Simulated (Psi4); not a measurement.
Psi4 input (wB97X-D/6-311+G**):

```
memory 1500 MB

molecule {
0 1
Be   -0.00000000   -0.00000000   -1.30998900
Be    0.00000000    0.00000000    1.30998900
symmetry c1
no_reorient
no_com
}

set {
  basis 6-311+G**
  reference rks
  scf_type pk
  dft_radial_points 99
  dft_spherical_points 590
  e_convergence 1e-8
  d_convergence 1e-7
  maxiter 150
}

e = energy('wb97x-d')
print_out(f'\nFINAL {e:.10f} DIPOLE {variable("CURRENT DIPOLE")[0]:.6f} {variable("CURRENT DIPOLE")[1]:.6f} {variable("CURRENT DIPOLE")[2]:.6f}\n')
```

Output:

```
   => Loading Basis Set <=

    Name: 6-311+G**
    Role: ORBITAL
    Keyword: BASIS
    atoms 1-2 entry BE         line    87 file 6-311pgss.gbs

   => WB97X-D: Empirical Dispersion <=

    Chai and Head-Gordon Dispersion Correction
    Chai, J.-D.; Head-Gordon, M. (2010), J. Chem. Phys., 132: 6615-6620

        s6 =       1.000000

         ---------------------------------------------------------
                                   SCF
               by Justin Turney, Rob Parrish, Andy Simmonett
                          and Daniel G. A. Smith
                              RKS Reference
         ---------------------------------------------------------

  ==> Geometry <==

    Molecular point group: c1
    Full point group: D_inf_h

    Geometry (in Angstrom), charge = 0, multiplicity = 1:

       Center              X                  Y                   Z               Mass
    ------------   -----------------  -----------------  -----------------  -----------------
         BE           0.000000000000     0.000000000000    -1.309989000000     9.012183065000
         BE           0.000000000000     0.000000000000     1.309989000000     9.012183065000

  Running in c1 symmetry.

  Rotational constants: A = ************  B =      0.54501  C =      0.54501 [cm^-1]
  Rotational constants: A = ************  B =  16338.86562  C =  16338.86562 [MHz]
  Nuclear repulsion =    3.231643689649302

  Charge       = 0
  Multiplicity = 1
  Electrons    = 8
  Nalpha       = 4
  Nbeta        = 4

  ==> Algorithm <==

  SCF Algorithm Type is PK.
  DIIS enabled.
  MOM disabled.
  Fractional occupation disabled.
  Guess Type is SAD.
  Energy threshold   = 1.00e-08
  Density threshold  = 1.00e-07
  Integral threshold = 1.00e-12

  ==> Primary Basis <==

  Basis Set: 6-311+G**
    Blend: 6-311+G**
    Number of shells: 20
    Number of basis functions: 44
    Number of Cartesian functions: 46
    Spherical Harmonics?: true
    Max angular momentum: 2

  ==> DFT Potential <==

   => LibXC <=

    Version 7.1.2
    S. Lehtola, C. Steigemann, M. J. T. Oliveira, and M. A. L. Marques,  SoftwareX 7, 1–5 (2018) (10.1016/j.softx.2017.11.002)

   => Composite Functional: WB97X-D <=

    wB97X-D Hyb-GGA Exchange-Correlation Functional

    J.-D. Chai and M. Head-Gordon,  Phys. Chem. Chem. Phys. 10, 6615–6620 (2008) (10.1039/B810189B)

    Deriv               =              1
    GGA                 =           TRUE
    Meta                =          FALSE

    Exchange Hybrid     =           TRUE
    MP2 Hybrid          =          FALSE

   => Exchange-Correlation Functionals <=

    1.0000   wB97X-D range-separated functional

   => Exact (HF) Exchange <=

    0.7780            HF,LR [omega = 0.2000]
    0.2220               HF

   => LibXC Density Thresholds  <==

    XC_HYB_GGA_XC_WB97X_D:  1.00E-14

   => Molecular Quadrature <=

    Radial Scheme          =       TREUTLER
    Pruning Scheme         =           NONE
    Nuclear Scheme         =       TREUTLER

    Blocking Scheme        =         OCTREE
    BS radius alpha        =              1
    Pruning alpha          =              1
    Radial Points          =             99
    Spherical Points       =            590
    Total Points           =         114716
    Total Blocks           =           1002
    Max Points             =            254
    Max Functions          =             44
    Weights Tolerance      =       1.00E-15

  ==> Integral Setup <==

  Using in-core PK algorithm.
   Calculation information:
      Number of atoms:                   2
      Number of AO shells:              20
      Number of primitives:             38
      Number of atomic orbitals:        46
      Number of basis functions:        44

      Integral cutoff                 1.00e-12
      Number of threads:                 1

  Performing in-core PK
  Using 1471635 doubles for integral storage.
  We computed 22152 shell quartets total.
  Whereas there are 22155 unique shell quartets.

  Computing range-separated integrals for PK
  We computed 22152 wK shell quartets total.
  Whereas there are 22155 wK unique shell quartets.

  ==> DiskJK: Disk-Based J/K Matrices <==

    J tasked:                  Yes
    K tasked:                  Yes
    wK tasked:                 Yes
    Omega:               2.000E-01
    Schwarz Cutoff:          1E-12


  Cached 100.0% of DFT collocation blocks in 0.138 [GiB].

  Minimum eigenvalue in the overlap matrix is 9.7559478885E-04.
  Reciprocal condition number of the overlap matrix is 2.0861259537E-04.
    Using symmetric orthogonalization.

  ==> Pre-Iterations <==

  SCF Guess: Superposition of Atomic Densities via on-the-fly atomic UHF (no occupation information).

   -------------------------
    Irrep   Nso     Nmo
   -------------------------
     A         44      44
   -------------------------
    Total      44      44
   -------------------------

  ==> Iterations <==

                        Total Energy        Delta E     RMS |[F,P]|

   @RKS iter SAD:   -28.72667456068698   -2.87267e+01   0.00000e+00
   @RKS iter   1:   -29.31865517351531   -5.91981e-01   1.72970e-03 ADIIS/DIIS
   @RKS iter   2:   -29.33200000089612   -1.33448e-02   5.04023e-04 ADIIS/DIIS
   @RKS iter   3:   -29.33325522996423   -1.25523e-03   1.97245e-04 ADIIS/DIIS
   @RKS iter   4:   -29.33357330637065   -3.18076e-04   2.64131e-05 DIIS
   @RKS iter   5:   -29.33357757751408   -4.27114e-06   4.11389e-06 DIIS
   @RKS iter   6:   -29.33357766223714   -8.47231e-08   6.42542e-07 DIIS
   @RKS iter   7:   -29.33357766434743   -2.11029e-09   7.03442e-08 DIIS
  Energy and wave function converged.

  ==> Post-Iterations <==

   Electrons on quadrature grid:
      Ntotal   =    7.9999999961 ; deviation = -3.865e-09

    Orbital Energies [Eh]
    ---------------------

    Doubly Occupied:

       1A     -4.183061     2A     -4.183058     3A     -0.367972
       4A     -0.254613

    Virtual:

       5A     -0.022461     6A     -0.015194     7A     -0.015194
       8A      0.041267     9A      0.041267    10A      0.050526
      11A      0.056660    12A      0.068376    13A      0.068376
      14A      0.075531    15A      0.093331    16A      0.093331
      17A      0.107372    18A      0.156095    19A      0.270509
      20A      0.289488    21A      0.289488    22A      0.305947
      23A      0.305947    24A      0.309678    25A      0.311732
      26A      0.376555    27A      0.511362    28A      0.511362
      29A      0.564851    30A      0.564851    31A      0.627764
      32A      0.627765    33A      0.666945    34A      0.769063
      35A      0.769063    36A      0.896398    37A      1.071393
      38A      1.071393    39A      1.119997    40A      1.119997
      41A      1.120617    42A      1.293858    43A      7.731126
      44A      7.844579

    Final Occupation by Irrep:
              A
    DOCC [     4 ]
    NA   [     4 ]
    NB   [     4 ]

  @RKS Final Energy:   -29.33357766434743

   => Energetics <=

    Nuclear Repulsion Energy =              3.2316436896493022
    One-Electron Energy =                 -44.5860511027798054
    Two-Electron Energy =                  15.7432227804814762
    DFT Exchange-Correlation Energy =      -3.7222688021653214
    Empirical Dispersion Energy =          -0.0001242295330803
    VV10 Nonlocal Energy =                  0.0000000000000000
    Total Energy =                        -29.3335776643474304

Computation Completed

Properties will be evaluated at   0.000000,   0.000000,   0.000000 [a0]

Properties computed using the SCF density matrix

 Multipole Moments:

 ------------------------------------------------------------------------------------
     Multipole            Electronic (a.u.)      Nuclear  (a.u.)        Total (a.u.)
 ------------------------------------------------------------------------------------

 L = 1.  Multiply by 2.5417464519 to convert [e a0] to [Debye]
 Dipole X            :          0.0000000            0.0000000            0.0000000
 Dipole Y            :         -0.0000000            0.0000000           -0.0000000
 Dipole Z            :          0.0000000            0.0000000            0.0000000
 Magnitude           :                                                    0.0000000

 ------------------------------------------------------------------------------------

FINAL -29.3335776643 DIPOLE 0.000000 -0.000000 0.000000

*** Psi4 exiting successfully. Buy a developer a beer!
```

The geometry given is a B3LYP-D3(BJ)/def2-TZVP minimum.
